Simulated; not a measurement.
Energy profile

The step: CH₇NOSi ([CH3][O][SiH2][NH2]) → SiNH₅ ([NH2][SiH3]) + CH₂O ([CH2][O]); bonds formed: Si1–H4; bonds broken: Si1–O2, C3–H4 (atoms numbered as in the saddle structure below).

```
11
angstrom
Si -0.7045 -0.4825 -0.2825
O 0.4663 1.3569 -0.4686
C 1.3878 0.4842 -0.5166
H 0.8305 -0.8627 -0.5759
H -1.1530 -0.0270 -1.6082
H -1.1607 -1.9051 -0.0998
N -1.1356 0.1639 1.2120
H 1.9500 0.3180 -1.4531
H 1.9800 0.2498 0.3873
H -0.9576 1.1208 1.4600
H -1.5032 -0.4162 1.9456
```

Electronic energies by CCSD(T) at an estimated basis limit (MP2 extrapolated from triple and quadruple zeta, plus CCSD(T) − MP2 in triple zeta), on PBE0-D4/def2-TZVP structures; CH7NOSi, closed shell; no counterpoise correction. Computed with an electronic-structure code (basis: def2-TZVPP and def2-QZVPP); correlated methods freeze the cores. Extrapolation: Hartree–Fock as exp(−7.88 √X), correlation as X^−2.97.

Q: Give the profile in eV, counted from the start structure. (Judge from chemistry; the value comes from the calculation.)

A: The calculation gives:
```tsv
point	eV
start structure	0.000
saddle	3.251
end structure	2.115
separated: SiNH5 (linked as [NH2][SiH3]; Si1, H4, H5, H6, N7, H10, H11; singlet) + CH2O (linked as [CH2][O]; O2, C3, H8, H9; singlet)	2.269
```

T1 diagnostic: at most 0.016.

For scale, one of the runs: CCSD(T)/def2-TZVPP, 233 basis functions (an equivalent command: `dft run in.yaml --threads 4`). Hardware: 4 CPU threads, shared host. Wall time 100 s; peak host memory 4.2 GiB.
